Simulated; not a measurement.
The numbers below are computed, except where a source is named.
All-electron atom: Tm3+ in [Xe] 4f12.

Level of theory: scalar-relativistic Kohn-Sham, XLYP, spin-polarised, spherical densities, finite nucleus; open shells are filled with parallel spins first (spin-orbit coupling, left out, can overturn this in heavy ions); Fermi nuclear charge, rms radius 5.2256 fm (a radial shooting solver on a logarithmic mesh with Libxc functionals).

Energy parts (eV):
| part | energy |
|---|---|
| total | -369152.51 |
| kinetic | 401180.25 |
| electron-nucleus | -905031.67 |
| Hartree | 142476.40 |
| exchange-correlation | -7777.50 |

Orbitals (lengths in bohr, moments of r in powers of bohr; r(90%) holds 90 % of the orbital's charge):
1s up: occ. 1; eigenvalue (eV) -59319.06; r(90%) 0.0363; <r^4> 8.077e-07; <r> 0.02001
1s down: occ. 1; eigenvalue (eV) -59319.06; r(90%) 0.0363; <r^4> 8.077e-07; <r> 0.02001
2s up: occ. 1; eigenvalue (eV) -10036.42; r(90%) 0.131; <r^4> 0.0001249; <r> 0.08488
2s down: occ. 1; eigenvalue (eV) -10036.39; r(90%) 0.131; <r^4> 0.0001248; <r> 0.08488
2p up: occ. 3; eigenvalue (eV) -8866.844; r(90%) 0.123; <r^4> 0.00009537; <r> 0.07541
2p down: occ. 3; eigenvalue (eV) -8866.826; r(90%) 0.123; <r^4> 0.00009537; <r> 0.07541
3s up: occ. 1; eigenvalue (eV) -2282.341; r(90%) 0.324; <r^4> 0.004695; <r> 0.2210
3s down: occ. 1; eigenvalue (eV) -2281.429; r(90%) 0.324; <r^4> 0.004691; <r> 0.2210
3p up: occ. 3; eigenvalue (eV) -1928.098; r(90%) 0.330; <r^4> 0.004972; <r> 0.2203
3p down: occ. 3; eigenvalue (eV) -1927.186; r(90%) 0.329; <r^4> 0.004966; <r> 0.2203
3d up: occ. 5; eigenvalue (eV) -1490.206; r(90%) 0.311; <r^4> 0.003890; <r> 0.1999
3d down: occ. 5; eigenvalue (eV) -1489.510; r(90%) 0.311; <r^4> 0.003883; <r> 0.1998
4s up: occ. 1; eigenvalue (eV) -477.2899; r(90%) 0.715; <r^4> 0.1135; <r> 0.4974
4s down: occ. 1; eigenvalue (eV) -475.3828; r(90%) 0.715; <r^4> 0.1136; <r> 0.4975
4p up: occ. 3; eigenvalue (eV) -360.7364; r(90%) 0.768; <r^4> 0.1503; <r> 0.5278
4p down: occ. 3; eigenvalue (eV) -358.8683; r(90%) 0.768; <r^4> 0.1506; <r> 0.5279
4d up: occ. 5; eigenvalue (eV) -205.8661; r(90%) 0.857; <r^4> 0.2318; <r> 0.5699
4d down: occ. 5; eigenvalue (eV) -204.0445; r(90%) 0.857; <r^4> 0.2329; <r> 0.5703
5s up: occ. 1; eigenvalue (eV) -84.1038; r(90%) 1.74; <r^4> 3.942; <r> 1.205
5s down: occ. 1; eigenvalue (eV) -83.2778; r(90%) 1.74; <r^4> 4.010; <r> 1.210
5p up: occ. 3; eigenvalue (eV) -56.3863; r(90%) 2.06; <r^4> 7.826; <r> 1.411
5p down: occ. 3; eigenvalue (eV) -55.7936; r(90%) 2.08; <r^4> 8.006; <r> 1.418
4f up: occ. 7; eigenvalue (eV) -36.3593; r(90%) 1.27; <r^4> 1.431; <r> 0.7452
4f down: occ. 5; eigenvalue (eV) -34.7408; r(90%) 1.30; <r^4> 1.562; <r> 0.7548
5d up: occ. 0; eigenvalue (eV) -25.2939; r(90%) 3.19; <r^4> 42.44; <r> 2.092
5d down: occ. 0; eigenvalue (eV) -25.0611; r(90%) 3.21; <r^4> 43.79; <r> 2.109
6s up: occ. 0; eigenvalue (eV) -24.6356; r(90%) 4.12; <r^4> 126.3; <r> 2.925
6s down: occ. 0; eigenvalue (eV) -24.5244; r(90%) 4.14; <r^4> 128.1; <r> 2.935
6p up: occ. 0; eigenvalue (eV) -18.5616; r(90%) 4.88; <r^4> 246.6; <r> 3.444
6p down: occ. 0; eigenvalue (eV) -18.4774; r(90%) 4.89; <r^4> 250.3; <r> 3.457

The highest occupied level is 4f down at -34.741 eV. The density falls to 0.001 e/bohr^3 at r = 3.12 bohr. For comparison, the ionisation energy in NIST's Atomic Spectra Database is 42.41 eV (semi-empirical). In exact Kohn-Sham theory the highest level is minus the ionisation energy, but local and semilocal functionals leave it too shallow, through self-interaction and a potential that decays too fast; potentials with the right tail come closer. Spin moment in Bohr magnetons: 2.

Time and hardware: the calculation behind this took 0.43 s of wall time on one thread (processor not recorded).
